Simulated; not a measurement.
`ClBCl` + `OC(F)(F)F` → `FC(F)(F)OBCl` + HCl  (ligand exchange at a B–Cl bond)

Program: an electronic-structure code. Geometries: PBE0-D4/def2-TZVP. ΔE: electronic, gas phase. CBS: MP2 limit from def2 TZ/QZ plus the TZ coupled-cluster correction, frozen cores. This one scheme is used for every species. Functionals use def2-TZVPP. B3LYP here is the variant with VWN-RPA as its local correlation; programs differ in this. Each species was taken in one conformer, which may not be the lowest.

`ClBCl`:

Z-matrix (Å, degrees):
```
B
Cl 1 1.734
Cl 1 1.734 2 120.7
H 1 1.187 2 119.7 3 180.0
```

`OC(F)(F)F`:

Cartesian coordinates in Å:
```
O 0.311 0.257 1.013
C -0.111 0.121 -0.252
F 0.847 -0.356 -1.058
F -0.487 1.304 -0.698
F -1.148 -0.722 -0.353
H 0.588 -0.604 1.347
```

`FC(F)(F)OBCl`:

Cartesian coordinates in Å:
```
F -0.686 -0.255 -1.615
C 0.070 0.575 -0.901
F -0.144 1.807 -1.322
F 1.344 0.265 -1.126
O -0.232 0.513 0.420
B -0.104 -0.650 1.123
Cl -0.521 -0.599 2.805
H 0.273 -1.656 0.617
```

HCl:

Z-matrix (Å, degrees):
```
Cl
H 1 1.279
```

```
             level  ΔE (kcal/mol)
            PBE-D4           -4.9
          B3LYP-D4           -7.1
SCS-MP2/def2-TZVPP           -6.8
   CCSD/def2-TZVPP           -7.7
     HF/def2-QZVPP           -8.7
    MP2/def2-QZVPP           -6.1
      HF/CBS(def2)           -8.7
    CCSD/CBS(def2)           -7.3
```

**Question.** What does CCSD(T)/CBS give? (An estimate is asked.)

**Answer.** The program gave: -7.0 kcal/mol. The listed levels differ from it by 2.1, -0.1, 0.2, -0.7, -1.7, 0.9, -1.7, -0.3 kcal/mol.

Largest T1 diagnostic among the species: 0.012.

In def2-TZVPP, CCSD(T) changes the Hartree–Fock value by +1.0 kcal/mol (the triples alone add +0.3 kcal/mol) and MP2 changes it by +2.2 kcal/mol.

CCSD(T)/CBS has its own doubt, a few kJ/mol and more with outer-core shells, so smaller differences from it don't rank the levels.

Wall times of runs on species here (2 to 8 atoms): PBE-D4/def2-TZVPP single point (4 runs), 0.25 to 3.2 s each on 2 threads; B3LYP-D4/def2-TZVPP single point (4 runs), 0.25 to 6.5 s each on 2 threads; MP2/def2-QZVPP single point (2 runs), 6 to 11 s each on 2 threads, plus one NVIDIA H100 GPU for one of the runs; PBE0-D4/def2-TZVP vibrational analysis (3 runs), 1.5 to 60 s each on 2 threads. The processor was AMD EPYC 7R13 (where recorded). Some hosts and some GPUs were shared, so the times are rough. The program was a development build.
